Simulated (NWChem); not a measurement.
```tsv
	SMILES	formula	geometry optimised at
A	FC1(F)OC=CO1	C3H2F2O2	PBE0/def2-SVP
B	[F][AlH][I]	AlHIF	PBE0/def2-SVP
C	[BiH]([F])[F]	BiHF2	PBE0/def2-SVP
D	COB(F)Cl	CH3BClFO	B3LYP/6-31G* (spherical d)
```

### Question
Rank by dipole moment, lowest first, as NWChem gives it at PBE/def2-SVP; def2 core potentials past Kr. Flexible species stand in one conformer each, which need not be the lowest.

### Answer
B (1.02 D), D (2.39 D), A (2.69 D), C (4.03 D)
